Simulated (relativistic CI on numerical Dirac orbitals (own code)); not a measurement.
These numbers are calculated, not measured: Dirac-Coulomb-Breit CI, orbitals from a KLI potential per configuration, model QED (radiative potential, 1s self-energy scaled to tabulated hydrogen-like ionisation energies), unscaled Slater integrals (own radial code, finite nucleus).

CI space (outside the closed core [Ar] 3d10): 4s2 4p6 4d10 4f2, 4s2 4p6 4d9 4f3, 4s2 4p6 4d10 4f 5s, 4s2 4p5 4d10 4f3, 4s2 4p6 4d10 4f 5p, 4s2 4p6 4d10 5s2, 4s 4p6 4d10 4f3, 4s2 4p6 4d10 5s 5p, 4s2 4p6 4d10 4f 5d, 4s2 4p6 4d9 4f2 5s, 4s2 4p6 4d10 5p2, 4s2 4p6 4d10 5s 5d, 4s2 4p6 4d10 4f 5f, 4s2 4p6 4d9 4f2 5p, 4s2 4p6 4d10 5p 5d, 4s2 4p6 4d10 4f 5g, 4s2 4p6 4d10 4f 6s, 4s2 4p6 4d10 5d2, 4s2 4p6 4d10 4f 6p, 4s2 4p5 4d10 4f2 5s, 4s2 4p6 4d10 4f 6d, 4s2 4p6 4d10 4f 6g, 4s2 4p6 4d10 4f 7s, 4s 4p6 4d10 4f 5s2, 4s 4p6 4d10 4f 5p2. Double excitations out of closed p, d and f shells are left out; levels of such configurations are missing from the list, as are those of other unlisted configurations, and high levels can miss mixing partners.

At this charge energies of transitions that change n are usually good to better than 1 %, and those within a shell (Δn = 0) to a few per cent. Terms inside the open d or f shell come out 10 to 20 % too wide with unscaled integrals.

Outline of the computed level scheme of At XXXVIII. Lowest level of each configuration: 4s2 4p6 4d10 4f2 3H_4 at 0.000 eV; 4s2 4p6 4d9 4f3 5H°_3 at 251.630 eV.

LS names give the leading component of a level, which can be under half, so a name can repeat, a term be missing and a line seem to break the LS rules.

Run time: the calculation behind this took 2.7 s on one thread of Arm Neoverse V2. The host was shared with other jobs, which can slow a run.
